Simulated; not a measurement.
A run on C₂H₇ClSi (`CC([SiH3])Cl`) with other settings.

```yaml
crystal:
  periodic: [false, false, false]
  atoms:
    - {symbol: C, position_ang: [-0.896510, 1.528580, -0.092135]}
    - {symbol: C, position_ang: [-0.290225, -0.133904, -0.761951]}
    - {symbol: Si, position_ang: [1.241651, -1.249437, 0.649081]}
    - {symbol: Cl, position_ang: [-2.028981, -1.533494, -1.063195]}
    - {symbol: H, position_ang: [-1.809365, 2.095104, -0.934330]}
    - {symbol: H, position_ang: [-1.480435, 1.383871, 1.133016]}
    - {symbol: H, position_ang: [0.159890, 2.387499, 0.036224]}
    - {symbol: H, position_ang: [0.256358, 0.024183, -2.003033]}
    - {symbol: H, position_ang: [0.429208, -1.557704, 2.288509]}
    - {symbol: H, position_ang: [2.734548, -0.164350, 0.896561]}
    - {symbol: H, position_ang: [1.765611, -2.851474, -0.122872]}
basis:
  gaussian: {orbitals: aug-cc-pVTZ, fitting: {mean_field: cc-pVTZ-jkfit}}
magnetization: {spin_polarized: true, initial_magnetization: 2}
hamiltonian: {xc: {name: wB97M-V}, pseudopotentials: {relativity: scalar}}
```

```sh
$ dft run in.yaml --threads 4 --pin off --events-out ev --progress --plain --max-ram 10444MiB
```

Output, abridged:

```
Functional definition: wB97M-V
610 factors; integrals over basis functions are off by at most 7.7e-1 eV
610 factors; integrals over basis functions are off by at most 3.4e-3 eV
mean field evaluation 1: about -22621.9462 eV, gradient 1.7e1 eV
mean field evaluation 2: about -22622.5595 eV, gradient 1.7e1 eV
mean field evaluation 4: about -22624.1572 eV, gradient 1.6e0 eV
mean field evaluation 8: about -22624.2705 eV, gradient 4.6e-1 eV
mean field evaluation 16: about -22624.3117 eV, gradient 4.6e-2 eV
mean field evaluation 32: about -22624.3123 eV, gradient 5.6e-4 eV
mean field -22624.31228253 eV, -831.4281410734 hartree, gradient 1.1e-5 eV, S^2 2.009177; 6 other end points of the search recorded, 0 dependent functions left out
reference -22624.31239811 eV, -831.4281453209 hartree; 26, 24 occupied and 327, 329 virtual orbitals, 610 factors
Total energy: -22624.31239811 eV, -831.4281453209 hartree
Relativity: scalar
```

Hardware: 4 threads of an Arm Neoverse V1 on a shared host. Wall time 2 min, peak host memory 1.8 GiB.
